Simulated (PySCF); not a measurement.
Here is a job for PySCF.
```python
from pyscf import gto, scf

mol = gto.M(
    atom='''
C     1.436470   -0.331923    0.772336
Se    0.017764    0.164309   -0.425847
C    -1.497411   -0.231766    0.688597
H     1.393350   -1.403507    0.971916
H     2.392745   -0.089717    0.313587
H     1.333710    0.202497    1.716881
H    -1.448497   -1.264247    1.034894
H    -2.410755   -0.076873    0.118171
H    -1.498872    0.427462    1.557735
''',
    basis='def2-svp',
    charge=1,
    spin=1,
    verbose=4,
    symmetry=True,
)

mf = scf.UHF(mol)
mf.kernel()
mf.analyze()
```

**Question.** What is the computed number of basis functions (HF/def2-SVP run with PySCF)?

**Answer.** 90

**Question.** What is the computed HOMO energy (HF/def2-SVP)?

**Answer.** -17.68 eV

**Question.** Predict the nuclear repulsion energy from HF/def2-SVP.

**Answer.** 188.1670 Eh

**Question.** What is the computed total energy (HF/def2-SVP)?

**Answer.** -2478.4390 Eh

**Question.** Predict the <S^2> from HF/def2-SVP.

**Answer.** 0.763

These values belong to the state on which the SCF converged, which isn't shown to be the lowest.
